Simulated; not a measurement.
Species: Te XLIII. Configuration: [He] 2s1 2p6 3p1 (not the ground configuration).

All-electron calculation, Dirac Kohn-Sham, B86b exchange with PBE correlation, spin-unpolarised, spherical densities, finite nucleus; open shells fill j = l - 1/2 first; Fermi nuclear charge, rms radius 4.7423 fm. Program: a radial shooting solver on a logarithmic mesh with Libxc functionals.

Energy parts (eV):
| part | energy |
|---|---|
| total | -135152.512 |
| kinetic | 144270.703 |
| electron-nucleus | -290565.165 |
| Hartree | 13454.655 |
| exchange-correlation | -2312.705 |

Orbitals (lengths in bohr, moments of r in powers of bohr; <r^-3> diverges for s and p1/2):
orbital	occ.	eigenvalue (eV)	<r^-3>	<r>	<1/r>	small-component weight
1s1/2	2	-34560.47	-	0.02777	55.63	3.67e-02
2s1/2	1	-7555.791	-	0.1166	13.27	8.19e-03
2p1/2	2	-7303.535	-	0.09811	13.21	8.15e-03
2p3/2	4	-7013.549	5174	0.1033	12.24	7.79e-03
3s1/2	0	-3112.120	-	0.2784	5.483	3.25e-03
3p1/2	1	-3026.476	-	0.2631	5.430	3.20e-03
3p3/2	0	-2949.407	1409	0.2707	5.169	3.11e-03
3d3/2	0	-2839.554	247.4	0.2331	5.053	2.98e-03
3d5/2	0	-2820.285	229.6	0.2356	4.985	2.95e-03
4p1/2	0	-1648.928	-	0.4986	2.951	1.71e-03
4p3/2	0	-1617.650	577.2	0.5087	2.845	1.68e-03
4f5/2	0	-1542.457	30.94	0.4156	2.715	1.55e-03
4f7/2	0	-1539.098	30.37	0.4170	2.703	1.55e-03

The highest occupied level is 3p1/2 at -3026.5 eV. The configuration is held as typed, so some empty levels lie below it. Summed over all electrons, <r^2> = 0.1734 bohr^2, which gives a Langevin (diamagnetic) susceptibility term of -0.137 x 10^-6 cm^3/mol.

Run time: the run behind this needed 0.09 s (wall time) on one thread (processor not recorded).
